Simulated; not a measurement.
The numbers below are computed, except where a source is named.
Species: neutral mendelevium. Configuration: [Hg] 5f13 6p5 7s2 6d1 (not the ground configuration).

Code: a radial shooting solver on a logarithmic mesh with Libxc functionals. Model: Dirac Kohn-Sham, PBE, spin-unpolarised, spherical densities, finite nucleus; open shells are shared between the two j in proportion to 2j + 1; Fermi nuclear charge, rms radius 5.89 fm (estimated from 0.836 A^(1/3) + 0.57 fm).

Energy parts (hartree):
| part | energy |
|---|---|
| total | -35810.1268 |
| kinetic | 46421.6518 |
| electron-nucleus | -94832.8495 |
| Hartree | 13172.8851 |
| exchange-correlation | -571.8141 |

Orbitals (lengths in bohr, moments of r in powers of bohr; r(90%) holds 90 % of the orbital's charge):
| orbital | occ. | eigenvalue (hartree) | <r^4> | <1/r> | r(90%) | small-component weight |
|---|---|---|---|---|---|---|
| 1s1/2 | 2 | -5356.867 | 1.174e-07 | 146.4 | 0.0221 | 1.59e-01 |
| 2s1/2 | 2 | -1037.926 | 0.00001510 | 37.89 | 0.0777 | 3.82e-02 |
| 2p1/2 | 2 | -1005.842 | 8.324e-06 | 37.99 | 0.0666 | 3.85e-02 |
| 2p3/2 | 4 | -779.5266 | 0.00001881 | 25.42 | 0.0819 | 3.12e-02 |
| 3s1/2 | 2 | -269.5511 | 0.0005366 | 13.61 | 0.189 | 1.33e-02 |
| 3p1/2 | 2 | -254.4750 | 0.0004450 | 13.55 | 0.181 | 1.33e-02 |
| 3p3/2 | 4 | -201.0701 | 0.0008031 | 10.21 | 0.209 | 1.11e-02 |
| 3d3/2 | 4 | -177.3403 | 0.0004956 | 10.11 | 0.186 | 1.10e-02 |
| 3d5/2 | 6 | -167.1598 | 0.0005823 | 9.509 | 0.194 | 1.05e-02 |
| 4s1/2 | 2 | -72.25018 | 0.01041 | 5.839 | 0.393 | 5.00e-03 |
| 4p1/2 | 2 | -65.17759 | 0.01031 | 5.736 | 0.393 | 4.91e-03 |
| 4p3/2 | 4 | -50.61616 | 0.01736 | 4.593 | 0.448 | 4.07e-03 |
| 4d3/2 | 4 | -39.45812 | 0.01725 | 4.421 | 0.449 | 3.85e-03 |
| 4d5/2 | 6 | -36.88786 | 0.01976 | 4.209 | 0.464 | 3.66e-03 |
| 4f5/2 | 6 | -22.18344 | 0.01815 | 3.973 | 0.456 | 3.31e-03 |
| 4f7/2 | 8 | -21.46522 | 0.01936 | 3.894 | 0.463 | 3.23e-03 |
| 5s1/2 | 2 | -16.70241 | 0.1681 | 2.655 | 0.785 | 1.75e-03 |
| 5p1/2 | 2 | -13.75484 | 0.1929 | 2.545 | 0.814 | 1.65e-03 |
| 5p3/2 | 4 | -9.95528 | 0.3300 | 2.104 | 0.930 | 1.32e-03 |
| 5d3/2 | 4 | -5.64242 | 0.5041 | 1.885 | 1.04 | 1.10e-03 |
| 5d5/2 | 6 | -5.08283 | 0.5899 | 1.798 | 1.08 | 1.03e-03 |
| 6s1/2 | 2 | -2.37774 | 4.110 | 1.101 | 1.75 | 4.23e-04 |
| 6p1/2 | 1.66667 | -1.49356 | 6.634 | 0.9784 | 1.97 | 3.39e-04 |
| 6p3/2 | 3.33333 | -0.90802 | 14.66 | 0.7836 | 2.40 | 2.30e-04 |
| 5f5/2 | 5.57143 | -0.36315 | 4.203 | 1.277 | 1.68 | 5.59e-04 |
| 5f7/2 | 7.42857 | -0.28312 | 5.266 | 1.234 | 1.76 | 5.27e-04 |
| 7s1/2 | 2 | -0.18312 | 342.7 | 0.3499 | 5.31 | 4.38e-05 |
| 6d3/2 | 0.4 | -0.06965 | 320.8 | 0.4341 | 5.08 | 6.68e-05 |
| 6d5/2 | 0.6 | -0.04791 | 559.2 | 0.3873 | 5.82 | 5.24e-05 |

The highest occupied level is 6d5/2 at -1.304 eV. Summed over all electrons, <r^2> = 92.03 bohr^2, which gives a Langevin (diamagnetic) susceptibility term of -72.9 x 10^-6 cm^3/mol. The density falls to 0.001 e/bohr^3 at r = 5.09 bohr.

Run time: the run behind this needed 0.24 s of wall time on one thread (processor not recorded).
